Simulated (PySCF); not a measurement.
C5H5In (SMILES [In+].c1cc[cH-]c1), singlet, at a GFN2-xTB geometry (such geometries of metal compounds can be far from the true shape) (all electrons, no relativity); PySCF with PBE/3-21G.

Input for PySCF:
```python
from pyscf import gto, scf, dft

mol = gto.M(
    atom='''
In    0.678884    0.066529   -0.696121
C    -0.461432   -1.123396    1.331011
C    -1.468465   -0.979072    0.362706
C    -1.744480    0.391061    0.224470
C    -0.908033    1.093527    1.107340
C    -0.115066    0.157541    1.791219
H    -0.107972   -2.058657    1.740288
H    -2.020906   -1.784503   -0.099078
H    -2.545217    0.818166   -0.361668
H    -0.956325    2.152550    1.315408
H     0.549975    0.374576    2.614488
''',
    basis='3-21g',
    charge=0,
    spin=0,
    verbose=5,
)

mf = dft.RKS(mol)
mf.xc = 'pbe'
mf.kernel()
```

Problem. What does PySCF print? Leave out banner, timings and long lists.

Solution. 
```
PySCF version 2.14.0

[INPUT] verbose = 5
[INPUT] max_memory = 4000
[INPUT] num. atoms = 11
[INPUT] num. electrons = 84
[INPUT] charge = 0
[INPUT] spin (= nelec alpha-beta = 2S) = 0
[INPUT] symmetry False subgroup None
[INPUT] Mole.unit = angstrom
[INPUT] Symbol           X                Y                Z      unit          X                Y                Z       unit  Magmom
[...]
[INPUT] ---------------- BASIS SET ----------------
[INPUT] l, kappa, [nprim/nctr], expnt,             c_1 c_2 ...
[INPUT] H
[...]
                                0.824547          0.904691
[...]
[INPUT] C
[...]
                                25.9109           0.358794
                                5.53335           0.700713
[...]
                                0.770545          1.21584
[...]
                                0.770545          0.860619
[...]
[INPUT] In
[...]
                                1848.9136         0.367675
                                406.36833         0.690136
[...]
                                119.7744          0.083444
                                38.66927          0.969688
[...]
                                22.49642          0.059773
                                6.697117          1.082148
[...]
                                2.502158          0.463364
                                0.942025          0.821968
[...]
                                0.16597           1.189893
[...]
                                119.7744          0.609651
                                38.66927          0.397025
[...]
                                22.49642          0.529087
                                6.697117          0.662068
[...]
                                2.502158          0.503676
                                0.942025          0.558181
[...]
                                0.16597           0.990331
[...]
                                28.394632         0.488498
                                8.924805          0.585019
[...]
                                1.537148          0.569311
                                0.499492          0.384064

nuclear repulsion = 486.653896202293
number of shells = 48
number of NR pGTOs = 171
number of NR cGTOs = 86
basis = 3-21g
ecp = {}

******** <class 'pyscf.dft.rks.RKS'> ********
method = RKS
initial guess = minao
damping factor = 0
level_shift factor = 0
DIIS = <class 'pyscf.scf.diis.CDIIS'>
diis_start_cycle = 1
diis_space = 8
diis_damp = 0
SCF conv_tol = 1e-09
[...]
  1.70768731e-01  1.97864780e-01  1.97865696e-01  2.05889048e-01
  2.46762578e-01  2.46764831e-01  3.75608926e-01  3.75610169e-01
  4.28457770e-01  6.77082608e-01  6.77083229e-01  7.20550612e-01
  7.21731886e-01  7.21733125e-01  7.75538702e-01  7.75540481e-01
  7.78027364e-01  7.79514002e-01  7.79515255e-01  9.39175318e-01
  9.39177178e-01  9.87086898e-01  9.91220968e-01  9.91221999e-01
  1.05878323e+00  1.24289757e+00  1.24290199e+00  1.33405665e+00
  1.33405972e+00  1.45294833e+00  1.67851434e+00  1.67852273e+00
  1.93025829e+00  1.93026154e+00]
nelec by numeric integration = 83.99998366801557
E1 = -9123.672208694174  E2 = 2728.1042765138423  Ecoul = 2912.492562787836  Exc = -184.38828627399394
cycle= 9 E= -5908.91403597804  delta_E= -7.19e-11  |g|= 1.21e-05  |ddm|= 3.46e-05
[...]
  mo_energy =
[-9.78642757e+02 -1.43478082e+02 -1.33525390e+02 -1.33524890e+02
 -1.33524890e+02 -2.71456550e+01 -2.30061892e+01 -2.30056690e+01
 -2.30056690e+01 -1.59671324e+01 -1.59669488e+01 -1.59669488e+01
 -1.59660797e+01 -1.59660797e+01 -9.83713430e+00 -9.83712799e+00
 -9.83594983e+00 -9.83594922e+00 -9.83506860e+00 -4.04185149e+00
 -2.70140540e+00 -2.70140537e+00 -2.70117493e+00 -8.19850283e-01
 -6.99576894e-01 -6.99575823e-01 -6.95042538e-01 -6.95041182e-01
 -6.93980275e-01 -6.36921291e-01 -6.36920454e-01 -4.84894711e-01
 -4.84894164e-01 -4.77308297e-01 -3.77559129e-01 -3.51228675e-01
 -3.51227659e-01 -3.33579252e-01 -3.33577970e-01 -2.07461031e-01
 -2.07460390e-01 -2.06207747e-01 -3.57915635e-02 -3.57903295e-02
  1.21925418e-02  3.13915582e-02  3.13944586e-02  8.79215682e-02
  1.48994398e-01  1.48996052e-01  1.61586853e-01  1.70768169e-01
  1.70769897e-01  1.97865260e-01  1.97866174e-01  2.05888880e-01
  2.46763152e-01  2.46765411e-01  3.75610171e-01  3.75610845e-01
  4.28458907e-01  6.77083427e-01  6.77084593e-01  7.20551772e-01
  7.21733037e-01  7.21734285e-01  7.75538751e-01  7.75542485e-01
  7.78028297e-01  7.79515013e-01  7.79516268e-01  9.39175935e-01
  9.39178657e-01  9.87088003e-01  9.91221951e-01  9.91222942e-01
  1.05878421e+00  1.24289845e+00  1.24290287e+00  1.33405723e+00
  1.33406085e+00  1.45294928e+00  1.67851541e+00  1.67852376e+00
  1.93026011e+00  1.93026176e+00]
nelec by numeric integration = 83.99998366799522
E1 = -9123.672196705484  E2 = 2728.10426452542  Ecoul = 2912.492546313928  Exc = -184.38828178850804
Extra cycle  E= -5908.91403597777  delta_E= 2.67e-10  |g|= 2.9e-05  |ddm|= 5.63e-05
converged SCF energy = -5908.91403597777
```
